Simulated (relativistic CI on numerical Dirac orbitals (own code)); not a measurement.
**Rg XCVIII: computed level list**

Computed by Dirac-Coulomb-Breit CI, KLI orbitals optimised for each configuration, model QED (radiative potential, 1s self-energy scaled to tabulated hydrogen-like ionisation energies up to Z = 110 and extrapolated), unscaled Slater integrals (own radial code, finite nucleus).

CI space (outside the closed core [Ne]): 3s²3p², 3s²3p3d, 3s3p³, 3s²3d², 3p⁴, 3s3p²3d, 3p²3d², 3s3p3d², 3p³3d, 3s²3d4s, 3s²3p4s, 3s²3d4p, 3s²3p4p, 3s3p3d4s, 3s²3p4d, 3p³4s. Levels of other configurations are missing.

```tsv
No.	Configuration	Term	J	E (10³ cm⁻¹)	%	Next component (%)	jj configuration (%)
41	3p⁴	¹S	0	52343.8	25	25 3s²3d² ³P	3d3/2^2 (39)
42	3s²3d²	³F	2	52766.5	31	16 3s3p²3d ³F	3s 3p1/2 3p3/2 3d3/2 (49)
43	3s²3p3d	³F°	4	53116.2	99		3p3/2 3d5/2 (99)
44	3s²3d²	³P	0	53119.2	33	33 3s3p²3d ³P	3d3/2^2 (53)
45	3s²3p3d	¹D°	2	53268.0	45	42 ³P°	3p3/2 3d5/2 (99)
46	3s²3p3d	³D°	3	53513.7	68	29 ¹F°	3p3/2 3d5/2 (99)
47	3s²3p3d	¹P°	1	53677.7	61	28 ³P°	3p3/2 3d5/2 (99)
48	3s3p<3P°>3d²(3F)	⁵G°	2	54074.9	34	27 ³F°	3s 3p1/2 3d3/2^2 (76)
49	3p³(2P°)3d	³P°	0	54385.7	41	22 3s3p3d² ³P°	3p3/2 3d3/2 (63)
50	3s3p<1P°>3d²(3F)	³G°	3	54394.6	22	17 ³F°	3s 3p1/2 3d3/2^2 (75)
51	3p³(2P°)3d	³D°	2	54438.6	19	17 3s3p3d² ⁵G°	3p3/2 3d3/2 (56)
52	3p³(2P°)3d	³D°	1	54513.1	29	22 ³P°	3p3/2 3d3/2 (80)
53	3p³(2P°)3d	³F°	3	54678.4	20	17 ¹F°	3p3/2 3d3/2 (75)
54	3s3p<1P°>3d²(3F)	³D°	1	55023.3	31	19 ³P°	3s 3p1/2 3d3/2^2 (98)
55	3s3p<3P°>3d²(1S)	³P°	0	55057.3	34	27 ⁵D°	3s 3p1/2 3d3/2^2 (63)
56	3s3p3d²	³D°	1	55146.4	23	20 ³P°	3s 3p1/2 3d3/2^2 (82)
57	3s3p<3P°>3d²(3F)	³D°	2	55207.4	24	12 ³P°	3s 3p1/2 3d3/2^2 (81)
58	3s3p²(3P)<4P>3d	⁵D	4	55288.6	45	35 ⁵F	3s 3p1/2 3p3/2 3d5/2 (99)
59	3s3p²(3P)<4P>3d	³P	2	55577.7	33	17 ⁵P	3s 3p1/2 3p3/2 3d5/2 (96)
60	3s3p²(1D)<2D>3d	³G	5	55593.1	65	35 ⁵F	3s 3p1/2 3p3/2 3d5/2 (100)
61	3s3p²(3P)<4P>3d	⁵P	3	55704.5	36	35 ³F	3s 3p1/2 3p3/2 3d5/2 (99)
62	3s3p²(1D)<2D>3d	³D	3	55841.0	60	12 ³F	3s 3p1/2 3p3/2 3d5/2 (95)
63	3s3p²(3P)<4P>3d	³P	1	55898.7	31	30 ³D	3s 3p1/2 3p3/2 3d5/2 (99)
64	3s3p²(1D)<2D>3d	³F	4	55910.1	43	31 ¹G	3s 3p1/2 3p3/2 3d5/2 (95)
65	3s3p²(1D)<2D>3d	¹D	2	55965.8	34	22 ³P	3s 3p1/2 3p3/2 3d5/2 (98)
66	3s3p²(3P)<2P>3d	³D	3	56025.7	35	19 3s²3d² ³F	3s 3p1/2 3p3/2 3d5/2 (81)
67	3s3p²(3P)<2P>3d	³F	4	56048.7	53	19 ³G	3s 3p1/2 3p3/2 3d5/2 (82)
68	3s3p²(1D)<2D>3d	³P	1	56087.0	26	26 ³D	3s 3p1/2 3p3/2 3d5/2 (81)
69	3s3p²(3P)<2P>3d	³P	2	56245.9	21	16 ³D	3s 3p1/2 3p3/2 3d5/2 (69)
70	3s3p²(3P)<2P>3d	³F	3	56276.6	29	29 ¹F	3s 3p1/2 3p3/2 3d5/2 (82)
71	3s3p²(3P)<4P>3d	³D	1	56284.0	30	26 ¹P	3s 3p1/2 3p3/2 3d5/2 (92)
72	3s3p²(3P)<4P>3d	³P	0	56313.5	54	41 ¹S	3s 3p1/2 3p3/2 3d5/2 (98)
73	3s3p²(3P)<2P>3d	³D	2	56438.2	32	31 ³P	3s 3p1/2 3p3/2 3d5/2 (99)
74	3s²3d²	³F	3	56751.0	57	16 3s3p²3d ³F	3d3/2 3d5/2 (57)
75	3s²3d²	¹G	4	56835.3	60	17 ³F	3d3/2 3d5/2 (78)
76	3s²3d²	³P	2	56865.9	33	16 ¹D	3d3/2 3d5/2 (65)
77	3s²3d²	³P	1	56928.3	73	13 3s3p²3d ³P	3d3/2 3d5/2 (73)
78	3p²(1S)3d²(3F)	³F	2	57382.8	41	20 ⁵G	3p1/2^2 3d3/2^2 (99)
79	3p²(3P)3d²(1S)	³P	0	57759.1	59	24 ⁵D	3p1/2^2 3d3/2^2 (99)
80	3s3p<3P°>3d²(3F)	⁵G°	3	58494.7	31	20 ⁵F°	3s 3p1/2 3d3/2 3d5/2 (96)
81	3s3p3d²	³D°	2	58554.0	23	23 ⁵D°	3s 3p1/2 3d3/2 3d5/2 (90)
82	3s3p<3P°>3d²(1G)	³G°	4	58577.2	20	19 3p³3d ³F°	3s 3p1/2 3d3/2 3d5/2 (64)
83	3s3p<3P°>3d²(3P)	⁵D°	1	58632.4	37	34 ⁵P°	3s 3p1/2 3d3/2 3d5/2 (98)
84	3s3p<3P°>3d²(3F)	⁵G°	4	58697.9	23	20 3p³3d ³F°	3s 3p1/2 3d3/2 3d5/2 (61)
85	3p³(2D°)3d	³D°	2	58836.8	24	21 ³P°	3p3/2 3d5/2 (71)
86	3s3p<3P°>3d²(1G)	³G°	5	58908.3	32	31 ³H°	3s 3p1/2 3d3/2 3d5/2 (100)
87	3s3p<3P°>3d²(3F)	³G°	3	58914.9	42	19 ³F°	3s 3p1/2 3d3/2 3d5/2 (99)
88	3p³(2P°)3d	³D°	3	58968.0	27	14 3s3p3d² ³D°	3p3/2 3d5/2 (55)
89	3s3p<3P°>3d²(1G)	³H°	4	58970.5	45	22 ¹G°	3s 3p1/2 3d3/2 3d5/2 (93)
90	3s3p<1P°>3d²(3P)	³D°	2	59019.7	25	24 ¹D°	3s 3p1/2 3d3/2 3d5/2 (98)
91	3s3p<3P°>3d²(3P)	³D°	1	59103.8	49	23 ³P°	3s 3p1/2 3d3/2 3d5/2 (98)
92	3s3p<1P°>3d²(3P)	³P°	0	59150.8	49	27 ⁵D°	3s 3p1/2 3d3/2 3d5/2 (99)
93	3p³(4S°)3d	³D°	1	59151.7	20	20 ¹P°	3p3/2 3d5/2 (66)
94	3s3p<1P°>3d²(3P)	³P°	2	59330.8	23	21 ⁵D°	3s 3p1/2 3d3/2 3d5/2 (100)
95	3s3p3d²	³F°	3	59337.1	17	16 ⁵D°	3s 3p1/2 3d3/2 3d5/2 (80)
96	3s3p<3P°>3d²(1G)	³F°	4	59432.8	41	13 ⁵D°	3s 3p1/2 3d3/2 3d5/2 (82)
97	3s3p3d²	³D°	2	59593.1	20	18 ³F°	3s 3p1/2 3d3/2 3d5/2 (83)
98	3s3p<3P°>3d²(1G)	³G°	3	59605.5	23	22 ¹F°	3s 3p1/2 3d3/2 3d5/2 (80)
99	3s3p<3P°>3d²(3P)	³D°	1	59778.6	19	16 ¹P°	3s 3p1/2 3d3/2 3d5/2 (69)
100	3s²3d²	³F	4	60736.9	77	22 ¹G	3d5/2^2 (99)
101	3s²3d²	¹D	2	60885.7	47	45 ³P	3d5/2^2 (99)
102	3s²3d²	¹S	0	61245.9	62	37 ³P	3d5/2^2 (99)
103	3p²(1S)3d²(3F)	³F	3	61765.0	34	19 ⁵G	3p1/2^2 3d3/2 3d5/2 (99)
104	3p²(1S)3d²(3P)	³P	2	61916.2	23	19 ³F	3p1/2^2 3d3/2 3d5/2 (99)
105	3p²(1S)3d²(1G)	¹G	4	61956.0	27	23 ³F	3p1/2^2 3d3/2 3d5/2 (99)
106	3p²(1S)3d²(3P)	³P	1	62008.8	38	29 ⁵D	3p1/2^2 3d3/2 3d5/2 (99)
107	3s3p<3P°>3d²(3F)	⁵D°	4	62981.3	36	25 ³F°	3s 3p1/2 3d5/2^2 (100)
108	3s3p<3P°>3d²(1D)	³D°	2	63195.3	25	22 ³P°	3s 3p1/2 3d5/2^2 (100)
109	3s3p<1P°>3d²(3F)	³G°	5	63221.5	42	21 ⁵G°	3s 3p1/2 3d5/2^2 (100)
110	3s3p3d²	³D°	3	63421.7	31	24 ³F°	3s 3p1/2 3d5/2^2 (100)
```

Energies count from the lowest computed level; ° marks odd parity. Percentages are summed over parent terms; the parents shown are those of the largest component, closed shells are left out there, and <> holds an intermediate term. Filled j subshells are mostly left out of the jj labels.

The mean weight of the leading LS term, summed over parents, in these 70 levels is 37 %, and that of the leading jj configuration (from the same eigenvectors) 86 %, so jj coupling describes them better and the LS labels are nominal.

At this charge energies of transitions that change n are usually good to better than 1 %, and those within a shell (Δn = 0) to a few per cent.

LS names give the leading component of a level, which can be under half, so a name can repeat, a term be missing and a line seem to break the LS rules.

Run time: the calculation behind this took 0.55 s (wall time) on one thread (processor not recorded).
